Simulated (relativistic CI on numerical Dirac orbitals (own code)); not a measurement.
**Sensitivity of the levels of Ds78+ to α and to the nuclear radius**

Calculated at this level of theory: Dirac-Coulomb-Breit CI, KLI orbitals optimised for each configuration, derivatives by finite differences, unscaled Slater integrals, QED left out (own radial code, finite nucleus).

Configuration list (outside the closed core [Ar] 3d10): 4s2 4p2, 4s2 4p 4d, 4s 4p3, 4s2 4d2, 4s2 4p 4f, 4p4, 4s 4p2 4d, 4s2 4f2. Levels of other configurations are missing.

With x = (α/α₀)² − 1 an excitation energy changes as ω = ω₀ + qx; K = 2q/ω₀ is the relative enhancement. Terms are leading LS components, so labels can repeat. The field-shift factor is F = δν/δ⟨r²⟩ for the transition from the lowest level.

Lowest level 4s2 4p2 3P_0.

```
          Level  ω₀ (cm⁻¹)   q (cm⁻¹)  F (GHz/fm²)
   4s2 4p2 3P_1    6856708  1.176e+07       -20000
   4s2 4p2 1D_2    6912062  1.174e+07       -20000
   4s 4p3 3P°_2    8564711  1.217e+07       -93500
   4s 4p3 1P°_1    8767503  1.213e+07       -88900
4s2 4p 4d 3F°_2    9195370  1.196e+07       -19700
4s2 4p 4d 3D°_1    9493615  1.197e+07       -24400
4s2 4p 4d 3P°_2   10600793  1.332e+07       -19800
4s2 4p 4d 3F°_3   10620016  1.332e+07       -19200
 4s 4p2 4d 3D_1   10905120   1.24e+07       -93800
 4s 4p2 4d 3D_2   10967451   1.24e+07       -93700
 4s 4p2 4d 3D_3   12269733  1.375e+07       -92500
 4s 4p2 4d 3D_2   12392226  1.375e+07       -93200
 4s2 4p 4f 3G_3   13028249   1.33e+07       -18900
 4s2 4p 4f 3F_2   13124304   1.34e+07       -19400
 4s2 4p 4f 3D_3   13491245   1.37e+07       -19700
 4s2 4p 4f 3G_4   13494974  1.371e+07       -18700
   4s2 4p2 3P_2   13823510  2.349e+07       -40400
   4s2 4p2 1S_0   13949634  2.354e+07       -40400
   4s 4p3 3D°_2   15339241  2.391e+07      -113000
   4s 4p3 3D°_3   15483102  2.391e+07      -113000
   4s 4p3 3P°_0   15556898  2.388e+07      -110000
   4s 4p3 3P°_1   15691550  2.391e+07      -110000
   4s 4p3 1D°_2   15694155  2.386e+07      -107000
```

At this charge energies of transitions that change n are usually good to better than 1 %, and those within a shell (Δn = 0) to a few per cent.

Q: Which transition from the lowest level has the largest |K|?

A: 4s2 4p2 3P_1 at 6856708 cm⁻¹, K = 3.43.
